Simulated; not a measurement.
**Nudged elastic band run: C2H8ClMgN**

The input (input.yaml):

```yaml
crystal:
  periodic: [false, false, false]
  atoms:
    - { symbol: Mg, position_ang: [-0.750132, 0.00023, 0.928243] }
    - { symbol: "N", position_ang: [0.835457, -0.747795, 0.173051] }
    - { symbol: C, position_ang: [1.65925, -1.849381, 0.641093] }
    - { symbol: Cl, position_ang: [-2.502068, 0.47418, 2.222462] }
    - { symbol: H, position_ang: [-0.956102, 0.768283, -1.455127] }
    - { symbol: C, position_ang: [-1.227816, 1.791878, -1.118551] }
    - { symbol: H, position_ang: [1.246085, -0.3344, -0.671064] }
    - { symbol: H, position_ang: [1.75823, -2.680617, -0.10063] }
    - { symbol: H, position_ang: [2.700919, -1.550419, 0.917996] }
    - { symbol: H, position_ang: [1.222226, -2.309398, 1.554543] }
    - { symbol: H, position_ang: [-2.007917, 1.779556, -0.327946] }
    - { symbol: H, position_ang: [-0.327951, 2.335943, -0.772] }
    - { symbol: H, position_ang: [-1.650182, 2.321842, -1.992172] }
magnetization:
  spin_polarized: true
basis:
  gaussian: { orbitals: def2-SVP }
hamiltonian:
  xc: pbe
neb:
  order_check: false
  images: 5
  f_tol: 0.05
  max_iterations: 60
  final_atoms:
    - { symbol: Mg, position_ang: [-0.73872131, 0.72678135, 0.65955131] }
    - { symbol: "N", position_ang: [1.14334873, -0.29143878, 0.05852386] }
    - { symbol: C, position_ang: [1.09233343, -1.75156478, 0.30253878] }
    - { symbol: Cl, position_ang: [-0.69493775, 0.11514364, 2.84642598] }
    - { symbol: H, position_ang: [1.41460262, -0.09995141, -0.91655197] }
    - { symbol: C, position_ang: [-1.68066588, 1.74162936, -0.93426877] }
    - { symbol: H, position_ang: [1.89042542, 0.1177418, 0.63983524] }
    - { symbol: H, position_ang: [2.05715702, -2.26435124, 0.1053492] }
    - { symbol: H, position_ang: [0.79561145, -1.91722623, 1.35634377] }
    - { symbol: H, position_ang: [0.31823593, -2.20723209, -0.34621104] }
    - { symbol: H, position_ang: [-2.61259167, 2.26067133, -0.62386274] }
    - { symbol: H, position_ang: [-1.02192533, 2.51680181, -1.38584409] }
    - { symbol: H, position_ang: [-1.96287366, 1.05289724, -1.76193151] }
  initial_path:
    images:
      - { positions_ang: [[-0.750132, 0.00023, 0.928243], [0.835457, -0.747795, 0.173051], [1.65925, -1.849381, 0.641093], [-2.502068, 0.47418, 2.222462], [-0.956102, 0.768283, -1.455127], [-1.227816, 1.791878, -1.118551], [1.246085, -0.3344, -0.671064], [1.75823, -2.680617, -0.10063], [2.700919, -1.550419, 0.917996], [1.222226, -2.309398, 1.554543], [-2.007917, 1.779556, -0.327946], [-0.327951, 2.335943, -0.772], [-1.650182, 2.321842, -1.992172]] }
      - { positions_ang: [[-0.78398346, 0.26838388, 1.14205336], [0.91325705, -0.5514644, 0.2299115], [1.51825824, -1.75316923, 0.44003295], [-2.49538708, 0.76969576, 2.43625888], [-0.61123097, 0.65467327, -1.08811494], [-1.16071399, 1.54473575, -1.05862762], [1.4832312, -0.11662707, -0.37591523], [1.7209662, -2.35473286, -0.39119655], [2.43704988, -1.72168037, 0.85868682], [0.90165148, -2.22322261, 1.06637861], [-2.01217622, 1.39341699, -0.48730413], [-0.57656525, 2.2687641, -0.79446134], [-1.33435808, 1.82112878, -1.97780431]] }
      - { positions_ang: [[-0.81783491, 0.53653777, 1.35586371], [0.9910571, -0.3551338, 0.28677199], [1.37726647, -1.65695746, 0.2389729], [-2.48870617, 1.06521152, 2.65005575], [-0.26635994, 0.54106354, -0.72110288], [-1.09361199, 1.2975935, -0.99870424], [1.7203774, 0.10114587, -0.08076645], [1.6837024, -2.02884873, -0.68176309], [2.17318076, -1.89294175, 0.79937765], [0.58107697, -2.13704721, 0.57821422], [-2.01643544, 1.00727798, -0.64666226], [-0.8251795, 2.20158521, -0.81692269], [-1.01853415, 1.32041556, -1.96343661]] }
      - { positions_ang: [[-0.85168637, 0.80469165, 1.56967407], [1.06885715, -0.1588032, 0.34363249], [1.23627471, -1.56074569, 0.03791286], [-2.48202525, 1.36072729, 2.86385263], [0.0785111, 0.42745382, -0.35409082], [-1.02650998, 1.05045125, -0.93878086], [1.9575236, 0.3189188, 0.21438232], [1.6464386, -1.70296459, -0.97232964], [1.90931164, -2.06420312, 0.74006847], [0.26050245, -2.05087182, 0.09004983], [-2.02069466, 0.62113896, -0.80602039], [-1.07379374, 2.13440631, -0.83938403], [-0.70271023, 0.81970234, -1.94906892]] }
      - { positions_ang: [[-0.81403135, 0.77872155, 1.26629982], [1.09368767, -0.20301506, 0.24859628], [1.18829428, -1.62435205, 0.1261215], [-1.88632942, 0.94553274, 2.85804374], [0.52387494, 0.25165207, -0.54157787], [-1.24456195, 1.28084395, -0.93727683], [1.93515754, 0.2518598, 0.35619996], [1.78334474, -1.89009348, -0.61310336], [1.53807824, -2.01521082, 0.94549357], [0.27974694, -2.10299191, -0.05537046], [-2.21799367, 1.16764975, -0.74530117], [-1.05650427, 2.26187147, -1.02153739], [-1.1227647, 0.89743397, -1.88668979]] }
      - { positions_ang: [[-0.77637633, 0.75275145, 0.96292556], [1.1185182, -0.24722692, 0.15356007], [1.14031386, -1.68795842, 0.21433014], [-1.29063359, 0.53033819, 2.85223486], [0.96923878, 0.07585033, -0.72906492], [-1.46261391, 1.51123666, -0.9357728], [1.91279148, 0.1848008, 0.4980176], [1.92025088, -2.07722236, -0.25387708], [1.16684484, -1.96621853, 1.15091867], [0.29899143, -2.155112, -0.20079075], [-2.41529267, 1.71416054, -0.68458196], [-1.0392148, 2.38933664, -1.20369074], [-1.54281918, 0.9751656, -1.82431065]] }
      - { positions_ang: [[-0.73872131, 0.72678135, 0.65955131], [1.14334873, -0.29143878, 0.05852386], [1.09233343, -1.75156478, 0.30253878], [-0.69493775, 0.11514364, 2.84642598], [1.41460262, -0.09995141, -0.91655197], [-1.68066588, 1.74162936, -0.93426877], [1.89042542, 0.1177418, 0.63983524], [2.05715702, -2.26435124, 0.1053492], [0.79561145, -1.91722623, 1.35634377], [0.31823593, -2.20723209, -0.34621104], [-2.61259167, 2.26067133, -0.62386274], [-1.02192533, 2.51680181, -1.38584409], [-1.96287366, 1.05289724, -1.76193151]] }
```

Run as:

```bash
$ dft run input.yaml --threads 4 --pin off --max-ram 5120MiB --backend cpu --events-out ev --progress --plain --runs-dir out
```

Output, in part (warnings, iteration lines, the closing report on the highest movable image, with atoms numbered from 0):

```
NEB end point (image 0): max|allowed force component| = 4.599e-3 eV/Å (the criterion of neb.relax_end_points is 1.000e-2)
NEB end point (image 6): max|allowed force component| = 1.099e-2 eV/Å (the criterion of neb.relax_end_points is 1.000e-2)
NEB iter   1: max|band force component| = 7.037e0 eV/Å  barrier→ = 3.3209 eV  barrier← = 3.6347 eV  Δτ_max = 0.2000 Å  (222 SCF iters)
NEB iter   2: max|band force component| = 1.682e0 eV/Å  barrier→ = 0.9739 eV  barrier← = 1.2877 eV  Δτ_max = 0.2000 Å  (166 SCF iters)
NEB iter   3: max|band force component| = 1.523e0 eV/Å  barrier→ = 0.8843 eV  barrier← = 1.1980 eV  Δτ_max = 0.1975 Å  (153 SCF iters)
NEB iter   4: max|band force component| = 4.628e-1 eV/Å  barrier→ = 0.7854 eV  barrier← = 1.0992 eV  CI = image 3  Δτ_max = 0.1531 Å  (149 SCF iters)
NEB iter   5: max|band force component| = 1.626e-1 eV/Å  barrier→ = 0.7686 eV  barrier← = 1.0823 eV  CI = image 3  Δτ_max = 0.1180 Å  (149 SCF iters)
NEB iter   6: max|band force component| = 1.045e-1 eV/Å  barrier→ = 0.7593 eV  barrier← = 1.0730 eV  CI = image 3  Δτ_max = 0.1344 Å  (149 SCF iters)
NEB iter   7: max|band force component| = 7.546e-2 eV/Å  barrier→ = 0.7545 eV  barrier← = 1.0683 eV  CI = image 3  Δτ_max = 0.1223 Å  (148 SCF iters)
NEB iter   8: max|band force component| = 8.530e-2 eV/Å  barrier→ = 0.7499 eV  barrier← = 1.0637 eV  CI = image 3  Δτ_max = 0.0612 Å  (149 SCF iters)
NEB iter   9: max|band force component| = 4.803e-2 eV/Å  barrier→ = 0.7483 eV  barrier← = 1.0621 eV  CI = image 3  Δτ_max = 0.0636 Å  (151 SCF iters)
NEB iter  10: max|band force component| = 8.043e-2 eV/Å  barrier→ = 0.7475 eV  barrier← = 1.0613 eV  CI = image 3  Δτ_max = 0.1218 Å  (30 SCF iters)
NEB iter  11: max|band force component| = 5.615e-2 eV/Å  barrier→ = 0.7475 eV  barrier← = 1.0612 eV  CI = image 3  Δτ_max = 0.0619 Å  (150 SCF iters)
NEB iter  12: max|band force component| = 2.883e-2 eV/Å  barrier→ = 0.7471 eV  barrier← = 1.0609 eV  CI = image 3  Δτ_max = 0.0000 Å  (309 SCF iters)
Total energy: -21641.04641717 eV, -795.2937870030 hartree
Atom 0 at    -0.694854     0.662368     1.224740 Å, force    -0.000562    -0.005769    -0.003819 eV/Å
Atom 1 at     0.956547    -0.142991     0.340753 Å, force     0.002766     0.004256     0.008066 eV/Å
Atom 2 at     1.219224    -1.569111     0.145987 Å, force    -0.005309     0.004838    -0.005257 eV/Å
Atom 3 at    -1.929398     1.144915     3.014304 Å, force     0.000605     0.000458     0.000100 eV/Å
Atom 4 at     0.048596     0.447076    -0.512856 Å, force    -0.015266    -0.006277    -0.015744 eV/Å
Atom 5 at    -1.116784     1.122859    -0.983042 Å, force     0.012993     0.007000     0.010635 eV/Å
Atom 6 at     1.842745     0.382187     0.350499 Å, force     0.001877    -0.001287     0.005381 eV/Å
Atom 7 at     1.888550    -1.769574    -0.721079 Å, force    -0.001042    -0.001424    -0.002647 eV/Å
Atom 8 at     1.674091    -2.064469     1.033993 Å, force     0.001004     0.003761    -0.000171 eV/Å
Atom 9 at     0.264107    -2.102413    -0.059036 Å, force     0.000537     0.000528     0.003775 eV/Å
Atom 10 at    -2.143829     0.690352    -0.939752 Å, force     0.000917    -0.003493     0.003077 eV/Å
Atom 11 at    -1.219756     2.225790    -0.861953 Å, force    -0.001102    -0.000429    -0.001814 eV/Å
Atom 12 at    -0.789238     0.972913    -2.032661 Å, force     0.002582    -0.002162    -0.001581 eV/Å
Dipole moment:     0.550778    -0.217973    -0.545988 e Å
```

The run converged. The band force fell under the threshold earlier too, but the program's further tests of the path sent the band on. A vibrational analysis at the climbing image gives one clearly imaginary mode, 1187i cm⁻¹: a first-order saddle point. The orbitals were unrestricted but ended closed-shell.

Final band (atoms are numbered from 1 in the order of the input):

```csv
image,path coordinate (Å),energy (kJ/mol),H5–C6 (Å),Mg1–C6 (Å),N2–H5 (Å)
0,0.00,0.0,1.11,2.76,2.86
1,1.81,3.0,1.11,2.85,2.61
2,3.62,6.2,1.11,3.02,2.65
3,5.43,72.1,1.43,2.29,1.38
4,6.89,-13.7,2.58,2.12,1.03
5,8.35,-28.9,3.35,2.11,1.03
6,9.81,-30.3,3.60,2.11,1.03
```

Run time: 3.6 min on 4 threads of Arm Neoverse N1, with other jobs on the host, peak memory 0.22 GiB.
